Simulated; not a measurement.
Results of a calculation; reference values are marked as such.
Charge is removed step by step from the 6s1/2 level of At+, starting from [Hg] 6p4. Code: a radial shooting solver on a logarithmic mesh with Libxc functionals. Model: Dirac Kohn-Sham, BLYP, spin-unpolarised, spherical densities, finite nucleus; open shells are shared between the two j in proportion to 2j + 1; Fermi nuclear charge, rms radius 5.5391 fm.

removed (e)  E - E(0) (eV)  eigenvalue (eV)  E minus straight line (eV)
0                    0.000          -27.566                       0.000
0.1                  2.807          -28.569                      -0.463
0.2                  5.714          -29.581                      -0.825
0.3                  8.723          -30.601                      -1.086
0.4                 11.835          -31.630                      -1.245
0.5                 15.049          -32.666                      -1.300
0.6                 18.368          -33.710                      -1.251
0.7                 21.792          -34.761                      -1.097
0.8                 25.321          -35.820                      -0.838
0.9                 28.956          -36.886                      -0.472
1                   32.698          -37.958                       0.000

Removing the whole electron costs 32.698 eV by Delta-SCF, against 27.566 eV from minus the eigenvalue at the starting occupation. Slater's transition state (half an electron removed) gives 32.666 eV. Integrating minus the eigenvalue over the occupation (Janak's theorem) gives 32.698 eV. The mean slope of the eigenvalue, de/dn, is 10.4 eV per electron.

Run times: 11 timed runs behind this took 0.16 s of wall time each, on one thread (processor not recorded).
